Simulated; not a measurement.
Results of a calculation; reference values are marked as such.
The plutonium ion Pu+, 93 electrons, occupied as [Hg] 5f7 6p5 7s1 (not the ground configuration). Code: a radial shooting solver on a logarithmic mesh with Libxc functionals. Model: scalar-relativistic Kohn-Sham, revPBE, spin-polarised, spherical densities, point nucleus; open shells are filled with parallel spins first (spin-orbit coupling, left out, can overturn this in heavy ions).

Unscreened Slater integrals over Kohn-Sham orbitals (cm^-1). They are taken over the spin-up orbitals.

| integral | value |
|---|---|
| F0(5f,5f) | 141930 |
| F2(5f,5f) | 68331 |
| F4(5f,5f) | 43866 |
| F6(5f,5f) | 31936 |
| F0(5f,7s) | 66766 |
| G3(5f,7s) | 5276.9 |
| F0(5f,6p) | 121400 |
| F2(5f,6p) | 55555 |
| G2(5f,6p) | 40433 |
| G4(5f,6p) | 29058 |
| F0(5f,6s) | 139170 |
| G3(5f,6s) | 45925 |
| F0(7s,7s) | 53454 |
| F0(7s,6p) | 65269 |
| G1(7s,6p) | 6835.1 |
| F0(7s,6s) | 66884 |
| G0(7s,6s) | 2723.1 |
| F0(6p,6p) | 111510 |
| F2(6p,6p) | 60852 |
| F0(6p,6s) | 122420 |
| G1(6p,6s) | 75492 |
| F0(6s,6s) | 138940 |

Derived for the open shells (J is the average intra-shell exchange parameter used in DFT+U). 5f: F4/F2 = 0.642, F6/F2 = 0.467, J = (286 F2 + 195 F4 + 250 F6)/6435 = 5607 cm^-1. 6p: J = F2/5 = 12170 cm^-1.

Cost: the run behind this took 0.42 s on one thread (processor not recorded).
